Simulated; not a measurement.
Reactions of `O[SiH2]S[SiH](Cl)Cl`.

Isolated molecules relaxed with PBE0-D4/def2-TZVP; ΔE leaves out vibrations. CCSD(T)/CBS is the MP2 limit (def2-TZVPP, def2-QZVPP) plus CCSD(T) − MP2 in def2-TZVPP, frozen cores. For Ge outer-core shells are correlated without core-valence functions, which leaves a few kJ/mol of doubt a bond. Scalar relativity is left out up to krypton. One conformer a species, not always the lowest.

Question: Order these by ΔE at CCSD(T)/CBS, lowest first. (An estimate is asked.)
A. `O[SiH2]S[SiH](Cl)Cl` + `C=C[SiH](O)O` → `C=C[SiH](O)O[SiH2]O` + `S[SiH](Cl)Cl`
B. `O[SiH2]S[SiH](Cl)Cl` + `CN[SiH2]Cl` → `CN[SiH2]O` + `Cl[SiH2]S[SiH](Cl)Cl`
C. `O[SiH2]S[SiH](Cl)Cl` + `FBN[SiH3]` → `[SiH3]N[SiH](Cl)Cl` + `O[SiH2]SBF`
D. `O[SiH2]S[SiH](Cl)Cl` + `C=C[SiH2][S][GeH3]` → `C=C[SiH2]S[SiH](Cl)Cl` + `O[SiH2][S][GeH3]`

Answer: A (-0.51 eV), D (+0.04 eV), B (+0.16 eV), C (+0.52 eV).

Largest T1 diagnostic: 0.013, for `O[SiH2]SBF`.

Wall times of runs on species here: PBE0-D4/def2-TZVP vibrational analysis (7 runs), 58 s to 2.9 min each. They ran on 2 to 4 threads of various Arm Neoverse and Intel Xeon processors (where recorded), plus one NVIDIA H100 GPU for one of the runs. Some shared hosts and GPUs; development build.
